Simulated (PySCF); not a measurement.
**Finite-field polarisability of Si⁻ (silicon, charge -1)**

[Ne] 3s2 3p3, high-spin 4S determinant. All numbers are calculated (PySCF 2.14, scalar relativity by spin-free X2C-1e, in x2c-QZVPPall with one added diffuse shell each of s, p, d, f type (10s7p5d3f1g, 86 functions)). Frozen: [Ne]. Energy changes in a uniform field (μhartree):

```tsv
axis	F (au)	HF	MP2	CCSD	CCSD(T)
x	0.0013	-98.497	-97.938	-99.682	-101.102
x	0.0026	-395.059	-392.562	-399.679	-405.354
```

Task: Derive α along x at CCSD(T) from the two fields.

Result: With ΔE = −αF²/2 − γF⁴/24, α = −(16 ΔE(F) − ΔE(2F))/(6F²) = 119.6 bohr³.

Task: And the mean polarisability at each level?

Result: HF 116.5, MP2 115.8, CCSD 117.9, CCSD(T) 119.6 bohr³.

The polarisability of an anion needs two sets of diffuse s and p functions; this basis lacks them, so these values show the method and not the converged property.
